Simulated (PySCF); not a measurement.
Species: C7H3NSe2.
Atom-mapped SMILES: `[CH:1]#[C:2][C:3]([C:4]#[N:5])=[C:6]1[Se:7][CH:8]=[CH:9][Se:10]1` (hydrogens: H11 on C1; H12 on C8; H13 on C9)

Geometry (PBE0-D3(BJ)/def2-SVP, Å), atoms numbered from 1 in this order:
```
atom  x, y, z in Å
C1    -2.7940   -1.4598   -0.0682
C2    -2.0047   -0.5411    0.0261
C3    -1.0487    0.5023    0.1394
C4    -1.4718    1.8609    0.0625
N5    -1.7722    2.9817    0.0059
C6     0.2877    0.2221    0.3218
Se7    0.9132   -1.5441    0.4282
C8     2.6969   -1.0067    0.6504
C9     2.9882    0.3003    0.6701
Se10   1.6049    1.5519    0.4762
H11   -3.4995   -2.2656   -0.1523
H12    3.4452   -1.7951    0.7581
H13    3.9990    0.6948    0.7954
```

Level: CAM-B3LYP/def2-SVPD in PySCF, non-relativistic, on one gas-phase PBE0-D3(BJ)/def2-SVP geometry that isn't relaxed in the solvent. The solvent is an IEF-PCM continuum (Bondi radii, 1.10 Å for H, scaled by 1.2). Specific hydrogen bonds and non-electrostatic terms are outside this model. Spin–orbit coupling is left out although an atom past zinc is present.

Gas phase at CAM-B3LYP/def2-SVPD: HOMO -7.26 eV, LUMO -0.99 eV, dipole 6.01 D.

Task: What does the continuum do to the energy, the frontier levels and the dipole at CAM-B3LYP/def2-SVPD in benzene and acetonitrile?

Result: 
```tsv
solvent	ε	E(solvent) − E(gas) (kJ/mol)	polarisation term (kJ/mol)	distortion of the solute (kJ/mol)	HOMO (eV)	LUMO (eV)	dipole (D)
benzene	2.271	-16.78	-18.75	1.97	-7.19	-0.95	7.11
acetonitrile	35.69	-37.72	-47.97	10.25	-7.17	-0.96	8.56
```

The first energy column is the sum of the next two and covers electrostatics alone. From benzene to acetonitrile the lowering changes by a factor 2.25, Onsager's factor (ε − 1)/(2ε + 1) by 2.09 and ε itself by 15.7.

Task: Which radius a makes the point-dipole formula ΔE = −[(ε − 1)/(2ε + 1)]·μ²/a³ give the value in acetonitrile, with the gas-phase dipole?

Result: μ = 2.365 au and |ΔE| = 0.01437 Eh give a = 3.02 Å; the farthest nucleus lies 4.39 Å from the centroid of the nuclei, so such a sphere wouldn't even hold the nuclei. The formula assumes a rigid point dipole at the centre of a sphere.

Task: Give the dipole vector in the frame of the coordinates (D, pointing from negative to positive charge), gas and acetonitrile.

Result: Gas (4.24, -4.22, 0.62), solvent (6.28, -5.75, 0.91). Its length changes by +42 % and its direction by 2°.

Task: How does the static polarisability (CAM-B3LYP/def2-SVPD, frozen core, with the continuum's full static response) change?

Result: 
```json
{"medium": "gas", "isotropic (au)": "143.1", "principal values (au)": "78.5, 158.3, 192.4", "⟨r²⟩ of the electrons (bohr²)": "2354.7"}
{"medium": "benzene", "isotropic (au)": "170.2", "principal values (au)": "90.0, 190.3, 230.3", "⟨r²⟩ of the electrons (bohr²)": "2354.9"}
{"medium": "acetonitrile", "isotropic (au)": "211.8", "principal values (au)": "114.6, 239.0, 281.7", "⟨r²⟩ of the electrons (bohr²)": "2355.1"}
```

The isotropic value in acetonitrile is 1.48 times the gas-phase one; no cavity-field correction is applied. ⟨r²⟩ is taken about the centre of nuclear charge.

Run times: 3 timed runs behind this (TDDFT CAM-B3LYP/def2-SVPD; inputs of 13 atoms) took 2.1 to 2.5 min of wall time each, on one thread (processor not recorded).
